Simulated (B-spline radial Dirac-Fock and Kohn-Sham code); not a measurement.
## Relativistic shifts of the levels of Fm⁸⁷⁺

System: the Fm⁸⁷⁺ ion, [Ne] 3s2 3p1.

Both columns are ΔSCF binding energies of the configuration average from a radial atomic solver: non-relativistic Hartree-Fock with a point nucleus, and Dirac-Fock with a finite nucleus and the Coulomb interaction alone, averaged over the two j levels with weights 2j+1.

| shell | Hartree-Fock (eV) | Dirac-Fock (eV) | shift (eV) | shift (%) |
| --- | --- | --- | --- | --- |
| 1s | 128850.5 | 152154.8 | +23304.26 | +18.09 |
| 2s | 29572.9 | 36475.3 | +6902.39 | +23.34 |
| 2p | 29014.5 | 31643.7 | +2629.21 | +9.06 |
| 3s | 12511.6 | 14697.7 | +2186.13 | +17.47 |
| 3p | 12340.5 | 13341.7 | +1001.20 | +8.11 |

Relativity binds 1s, 2s, 2p, 3s, 3p more strongly, among those listed most of all 2s in relative terms.

Values without a named source are computed, but for edge energies of neutral atoms, which are taken from tables.
